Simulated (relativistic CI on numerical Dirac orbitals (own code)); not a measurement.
Computed by Dirac-Coulomb-Breit CI, orbitals from a KLI potential per configuration, model QED, unscaled Slater integrals (own radial code, finite nucleus).

CI space (outside the closed core [Ne]): 3s2 3p6, 3s2 3p5 3d, 3s 3p6 3d, 3s2 3p5 4s, 3s2 3p5 4p, 3s2 3p5 4d, 3s2 3p5 4f, 3s 3p6 4s, 3s 3p6 4p, 3p6 3d 4p, 3s2 3p5 5s, 3s 3p6 4d, 3s 3p6 4f, 3s2 3p5 5p, 3s2 3p5 5d, 3s2 3p5 5f, 3s2 3p5 5g, 3s2 3p5 6s, 3s2 3p5 6p, 3s 3p6 5s, 3s2 3p5 6d, 3s 3p6 5p, 3p6 3d2, 3p5 3d3, 3p5 3d2 4s, 3p5 3d2 4p, 3p5 3d2 4d, 3p5 3d2 4f, 3p6 3d 4s, 3p5 3d 4s2, 3p5 3d 4s 4p, 3p5 3d 4s 4d, 3p5 3d 4s 4f. Double excitations out of closed p, d and f shells are left out; levels of such configurations are missing from the list, as are those of other unlisted configurations, and high levels can miss mixing partners. These lack a partner that the ground configuration has and come out too high: 3s2 3p5 5s, 3s2 3p5 5p, 3s2 3p5 5d, 3s2 3p5 5f, 3s2 3p5 5g.

At this charge energies of transitions that change n are usually good to better than 1 %, and those within a shell (Δn = 0) to a few per cent.

Outline of the computed level scheme of Rg XCIV. Lowest level of each configuration: 3s2 3p6 1S_0 at 0.00 eV; 3s2 3p5 3d 3P°_0 at 407.99 eV; 3s 3p6 3d 3D_1 at 3621.52 eV; 3s2 3p5 4s 3P°_2 at 5630.26 eV; 3s2 3p5 4p 3P_1 at 5791.09 eV; 3s2 3p5 4d 3P°_0 at 7063.90 eV; 3p6 3d2 3F_2 at 7271.04 eV; 3s2 3p5 4f 3D_1 at 7420.04 eV; 3p5 3d3 3D°_2 at 7685.34 eV.

Some strong electric-dipole decays among the lowest 45 levels: 3s2 3p5 4f 3G_4 → 3s2 3p5 3d 3F°_3 (1.2e+15 s⁻¹); 3s2 3p5 4f 3G_5 → 3s2 3p5 3d 3F°_4 (1.2e+15 s⁻¹); 3s2 3p5 4d 1P°_1 → 3s2 3p6 1S_0 (1.2e+15 s⁻¹); 3s2 3p5 4f 3F_4 → 3s2 3p5 3d 3D°_3 (1.1e+15 s⁻¹); 3s2 3p5 4f 1F_3 → 3s2 3p5 3d 1D°_2 (1.0e+15 s⁻¹); 3s2 3p5 4f 1D_2 → 3s2 3p5 3d 1P°_1 (9.9e+14 s⁻¹); 3s2 3p5 4f 3F_3 → 3s2 3p5 3d 3D°_2 (9.9e+14 s⁻¹); 3s2 3p5 4f 3D_2 → 3s2 3p5 3d 3P°_1 (7.7e+14 s⁻¹).

LS names give the leading component of a level, which can be under half, so a name can repeat, a term be missing and a line seem to break the LS rules.

The run behind this took 4.8 s of wall time on one thread of Intel Xeon Platinum 8375C (Ice Lake). The host was shared with other jobs.
